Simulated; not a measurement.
The same path of CH5BF2OS (11 atoms, charge 0, multiplicity 1) was run twice with different band settings. Lost on the way: B1–S2, H5–O6. Made: S2–H5.

Level of theory: RKS PBE/def2-SVP.

Relaxed end points:

```xyz
11
Properties=species:S:1:pos:R:3
B 0.217 -1.029 0.578
S 1.973 -0.799 1.291
F 0.201 -1.698 -0.613
F -0.787 -1.323 1.442
H 0.789 0.969 0.128
O -0.132 0.612 0.111
C -0.810 0.868 -1.138
H 1.542 -0.390 2.515
H -1.824 0.444 -1.038
H -0.288 0.383 -1.986
H -0.882 1.962 -1.289
```

```xyz
11
Properties=species:S:1:pos:R:3
B -0.699 -0.867 0.516
S 2.446 -0.180 0.881
F -0.579 -1.889 -0.341
F -0.702 -1.140 1.826
H 1.882 1.024 1.175
O -0.909 0.408 0.117
C -0.834 0.769 -1.256
H 1.829 -0.759 1.947
H -1.217 -0.035 -1.920
H 0.220 0.983 -1.537
H -1.438 1.685 -1.408
```

Common settings: movable images 5; climbing image yes; spring 5.0 eV/Å²; optimiser quadratic models (default); start path through a guess of the saddle point; iteration limit 60; end points relaxed.

| run | force threshold |
| --- | --- |
| 1 | 0.03 eV/Å |
| 2 | 0.5 eV/Å |

(1) What does each run give, and how far can it be trusted?

## Answers

(1) Run 1: converged after 23 iterations, highest image 0.376 eV above the first end. A vibrational analysis at the climbing image gives one clearly imaginary mode, 890i cm⁻¹: a first-order saddle point.
Run 2: converged after 6 iterations, highest image 0.403 eV above the first end. The threshold of 0.5 eV/Å is loose, so the images may lie well off the minimum-energy path. The order of the stationary point at the top wasn't checked.
The orbitals stay closed-shell, which can raise the energy where a bond breaks towards radicals; this wasn't checked here.

Wall-clock times: PBE/def2-SVP relaxation (2 runs, 11 atoms), 18 to 34 s each; PBE/def2-SVP vibrational analysis, 42 s; PBE/def2-SVP path search (2 runs, 11 atoms), 36 s to 1.9 min each. They ran on 2 threads of Intel Xeon 6975P-C (Granite Rapids). Launch command: `dft run input.yaml --threads 2 --pin off --max-ram 3072MiB --backend cpu --events-out ev --progress --plain --runs-dir out`. This isn't a like-for-like benchmark. The hosts were shared, so the times are rough. The program was a development build.
